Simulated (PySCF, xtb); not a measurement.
C5H5F, SMILES C=C=C/C=C/F.

GFN2-xTB run with xtb at its own geometry gives an orbital gap of 3.60 eV and a dipole moment of 2.51 D.

Geometry optimised at B3LYP-D3(BJ)/def2-SVP. The structure was generated by enumeration; whether it is a known compound was not checked. Other conformers were not sampled.

Q: What does PySCF with PBE0/def2-TZVP give? (The exact figures need the calculation; the answer reports its results.)

A: gap 5.58 eV (levels -6.56 and -0.98 eV), dipole 1.33 D.
